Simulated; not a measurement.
Reaction (ligand exchange at the Si–C bond): `NC([SiH3])[SiH2]Cl` + `SS` → `SS[SiH2]Cl` + `NC[SiH3]`

Program: an electronic-structure code. Geometries: PBE0-D4/def2-TZVP. ΔE: electronic, gas phase. CCSD(T)/CBS is the MP2 limit (def2-TZVPP, def2-QZVPP) plus CCSD(T) − MP2 in def2-TZVPP, frozen cores. This one scheme is used for every species. Functionals use def2-TZVPP. B3LYP here is the variant with VWN-RPA as its local correlation; programs differ in this. Each species was taken in one conformer, which may not be the lowest.

```csv
level,ΔE (kJ/mol),difference from CCSD(T)/CBS
PBE-D4,-60.3,0.8
ωB97X-V,-58.5,2.6
ωB97M-V,-58.4,2.7
B2PLYP,-63.3,-2.2
PBE0,-63.5,-2.4
B3LYP,-64.1,-3.0
HF/def2-TZVPP,-66.7,-5.6
CCSD(T)/def2-TZVPP,-57.6,3.5
HF/def2-QZVPP,-66.5,-5.4
SCS-MP2/def2-QZVPP,-63.1,-2.0
CCSD(T)/CBS,-61.1,0
```

Largest T1 diagnostic among the species: 0.011.

In def2-TZVPP, CCSD(T) changes the Hartree–Fock value by +9.1 kJ/mol (the triples alone add +0.3 kJ/mol) and MP2 changes it by +5.1 kJ/mol. The D4 term adds +3.8 kJ/mol with B3LYP and +2.4 kJ/mol with PBE0; it sums over pairs of atoms, weighted by their polarisabilities, and B3LYP, whose exchange is more repulsive, gets the larger term.

CCSD(T)/CBS has its own doubt, a few kJ/mol and more with outer-core shells, so smaller differences from it don't rank the levels.

Wall-clock times of runs on species here (4 to 13 atoms): PBE-D4/def2-TZVPP single point (4 runs), 0.65 to 3.8 s each on 2 to 4 threads; PBE0-D4/def2-TZVP vibrational analysis (3 runs), 11 to 81 s each on 2 threads. They ran on various Arm Neoverse and Intel Xeon processors. The hosts were shared, and the program was a development build.
